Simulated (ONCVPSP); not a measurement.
## ruthenium: excitation energies, all-electron against ONCV

```json
{
 "Element": "Ru (Z = 44)",
 "Generator": "ONCVPSP 4.0.1",
 "Type": "optimised norm-conserving Vanderbilt (ONCV)",
 "Functional": "LDA (Perdew-Zunger)",
 "Relativity": "scalar-relativistic",
 "Frozen core": "[Ar] 3d10",
 "Valence charge": "16",
 "Reference configuration": "4s2 4p6 4d7 5s0.5 (charge +0.5)",
 "Partial waves": "4s+5s: rc 1.80 bohr, ncon 5, nbas 10, qcut 7 1/bohr, 2 projectors; 4p: rc 1.25 bohr, ncon 4, nbas 8, qcut 7.1 1/bohr, 3 projectors, debl 1.1 Ha; 4d: rc 2.30 bohr, ncon 4, nbas 9, qcut 7 1/bohr, 2 projectors, debl 3.6 Ha",
 "Local potential": "polynomial inside 1.10 bohr (lpopt 5, dvloc0 2 Ha)",
 "Core correction": "polynomial model core, fcfact 0.12"
}
```

In the p channel the program set the typed energies aside and used -1.842, 0.250, 1.350 Ha.

Energies are relative to the spin-unpolarised reference configuration 4s2 4p6 4d7 5s0.5; without spin polarisation the order of configurations can differ from experiment.

| valence configuration | charge | ΔE all-electron (eV) | error AE − PS (meV) |
| --- | --- | --- | --- |
| 4s2 4p6 4d7 5s1 | 0 | -3.016 | +0.8 |
| 4s2 4p6 4d7 5s0 | +1 | 4.597 | -0.7 |
| 4s2 4p6 4d6 5s0 | +2 | 23.035 | +2.4 |
| 4s2 4p6 4d5 5s0 | +3 | 53.883 | +51 |

Levels in the configuration 4s2 4p6 4d6 5s0:

| level | all-electron (eV) | pseudo (eV) |
| --- | --- | --- |
| 4s | -96.603 | -96.595 |
| 4p | -66.556 | -66.549 |
| 4d | -24.376 | -24.359 |

The ONCVPSP run behind this took 4.2 s of wall time on one thread (processor not recorded).
